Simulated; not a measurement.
All-electron atom: Cm+ in [Rn] 5f7 7s2 (the NIST ground configuration). Calculated with a radial shooting solver on a logarithmic mesh with Libxc functionals: scalar-relativistic Kohn-Sham, PBE, spin-unpolarised, spherical densities, finite nucleus; Fermi nuclear charge, rms radius 5.8153 fm.

Unscreened Slater integrals over Kohn-Sham orbitals (eV).

integral,value
"F0(7s,7s)",7.0490
"F0(7s,5f)",8.8792
"G3(7s,5f)",0.53956
"F0(7s,6p)",8.5953
"G1(7s,6p)",0.88664
"F0(7s,6s)",8.8030
"G0(7s,6s)",0.35416
"F0(5f,5f)",20.445
"F2(5f,5f)",10.067
"F4(5f,5f)",6.5401
"F6(5f,5f)",4.7894
"F0(5f,6p)",16.465
"F2(5f,6p)",7.3307
"G2(5f,6p)",4.9231
"G4(5f,6p)",3.6130
"F0(5f,6s)",19.001
"G3(5f,6s)",6.0334
"F0(6p,6p)",14.668
"F2(6p,6p)",8.0141
"F0(6p,6s)",16.079
"G1(6p,6s)",9.9174
"F0(6s,6s)",18.205

Derived for the open shells (J is the average intra-shell exchange parameter used in DFT+U). 5f: F4/F2 = 0.650, F6/F2 = 0.476, J = (286 F2 + 195 F4 + 250 F6)/6435 = 0.8317 eV.

The run behind this took 0.2 s of wall time on one thread (processor not recorded).
